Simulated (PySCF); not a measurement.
PySCF 2.14 output of an unrestricted r2SCAN calculation on a single atom or ion in x2c-TZVPPall with one added diffuse shell each of s, p, d, f type (12s8p7d4f, 99 functions), with scalar relativity by spin-free X2C-1e:

```
SCF conv_tol = 1e-09
number electrons alpha = 43  beta = 40
    J. W. Furness, A. D. Kaplan, J. Ning, J. P. Perdew, and J. Sun.,  J. Phys. Chem. Lett. 11, 8208-8215 (2020)
    J. W. Furness, A. D. Kaplan, J. Ning, J. P. Perdew, and J. Sun.,  J. Phys. Chem. Lett. 11, 9248-9248 (2020)
    J. W. Furness, A. D. Kaplan, J. Ning, J. P. Perdew, and J. Sun.,  J. Phys. Chem. Lett. 11, 8208-8215 (2020)
    J. W. Furness, A. D. Kaplan, J. Ning, J. P. Perdew, and J. Sun.,  J. Phys. Chem. Lett. 11, 9248-9248 (2020)
cycle= 1 E= -22197.0956532623  delta_E= -0.0209  |g|= 0.102  |ddm|=  1.1
cycle= 2 E= -22197.0963663213  delta_E= -0.000713  |g|= 0.0563  |ddm|= 0.995
cycle= 3 E= -22197.094860283  delta_E= 0.00151  |g|= 0.00892  |ddm|= 0.635
cycle= 4 E= -22197.0947521342  delta_E= 0.000108  |g|= 0.000928  |ddm|= 0.165
cycle= 5 E= -22197.0947508479  delta_E= 1.29e-06  |g|= 0.000552  |ddm|= 0.0324
cycle= 6 E= -22197.0947499506  delta_E= 8.97e-07  |g|= 6.89e-05  |ddm|= 0.0112
cycle= 7 E= -22197.0947499484  delta_E= 2.2e-09  |g|= 2.6e-05  |ddm|= 0.00179
cycle= 8 E= -22197.0947499462  delta_E= 2.12e-09  |g|= 1.99e-06  |ddm|= 0.000562
cycle= 9 E= -22197.0947499462  delta_E= 7.28e-12  |g|= 3.18e-07  |ddm|= 3.53e-05
converged SCF energy = -22197.0947499462  <S^2> = 3.7523007  2S+1 = 4.0011502
```

The run itself started from symmetry-adapted Hartree-Fock orbitals and held the occupation by maximum overlap, on a logarithmic radial grid, so the iterations belong to that start.

Question: Which element, charge and spin multiplicity is this?

Answer: Po⁺ (polonium, charge +1), multiplicity 4; the state was [Xe] 4f14 5d10 6s2 6p2 6d1, one real determinant (an excited configuration).

⟨L²⟩ = 7.80 against 12 for a pure F term, so this real determinant mixes terms. Spin-orbit coupling is strong in this species (close to jj coupling), so the high-spin LS determinant is a model state, not a physical level. The outer electron is Rydberg-like, and this basis confines it to a smaller radius and binds it less than a complete one would.
